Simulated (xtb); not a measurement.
The aim was a calculation of C2H7N, charge +1, doublet, at a GFN2-xTB geometry (a state made from the parent by changing its charge; the spin is typed, not shown lowest) with GFN2-xTB with ALPB(water) in xtb.

xtb was given this input:
```
$ xtb mol.xyz --gfn 2 --chrg 1 --uhf 1 --alpb water --iterations 3 --json

# file mol.xyz
10

C      1.16462032     0.49450601     0.01295376
C      0.05101631    -0.49634506    -0.14504533
N     -1.22392597    -0.02923642     0.12425339
H      2.12232609     0.03717846    -0.21925933
H      1.02729538     1.35887726    -0.64090065
H      1.20823305     0.88895655     1.03080842
H      0.25043837    -1.41179642     0.46113189
H      0.07477930    -0.95558498    -1.16180745
H     -2.03205693    -0.63143980     0.04244100
H     -1.37735325     0.92949821     0.41036181
```

What the program printed (banner, timings and long lists left out):

```
          :  Broyden damping             0.4000000          :
          :  net charge                          1          :
          :  unpaired electrons                  1          :
          ...................................................
ERROR STOP

Error termination. Backtrace:

 iter      E             dE          RMSdq      gap      omega  full diag
   1    -10.4574415 -0.104574E+02  0.370E+00   10.33       0.0  T
   2    -10.5116790 -0.542375E-01  0.168E+00   10.99       1.0  T
   3    -10.5153371 -0.365817E-02  0.967E-01   10.94       1.0  T

   *** convergence criteria cannot be satisfied within 3 iterations ***

         #    Occupation            Energy/Eh            Energy/eV
      -------------------------------------------------------------
         1        2.0000           -0.6943876             -18.8952
       ...           ...                  ...                  ...
         4        2.0000           -0.5781732             -15.7329
         5        2.0000           -0.5584511             -15.1962
         6        2.0000           -0.5520780             -15.0228
         7        2.0000           -0.4946512             -13.4601
         8        2.0000           -0.4792698             -13.0416
         9        2.0000           -0.4775055             -12.9936
        10        1.0000           -0.4130758             -11.2404 (HOMO)
        11                         -0.0109685              -0.2985 (LUMO)
        12                          0.0973580               2.6492
        13                          0.1001266               2.7246
        14                          0.1134222               3.0864
        15                          0.1777874               4.8378
       ...                                ...                  ...
        19                          0.2916333               7.9357
      -------------------------------------------------------------
                  HL-Gap            0.4021073 Eh           10.9419 eV
             Fermi-level           -0.3286564 Eh           -8.9432 eV

########################################################################
[ERROR] Program stopped due to fatal error
-3- Single point calculation terminated
-2- xtb_calculator_singlepoint: Electronic structure method terminated
-1- scf: Self consistent charge iterator did not converge
########################################################################

abnormal termination of xtb
```

Diagnose this run.

--iterations 3 is too few SCF cycles. The run doesn't converge: `-1- scf: Self consistent charge iterator did not converge`. Mend: leave the default.
```diff
-$ xtb mol.xyz --gfn 2 --chrg 1 --uhf 1 --alpb water --iterations 3 --json
+$ xtb mol.xyz --gfn 2 --chrg 1 --uhf 1 --alpb water --json
```
The mended run converges in 10 cycles to a total energy of -10.36534 Eh. The E column of the iterations is the electronic energy, without the repulsion term; it converges to -10.51578 Eh.
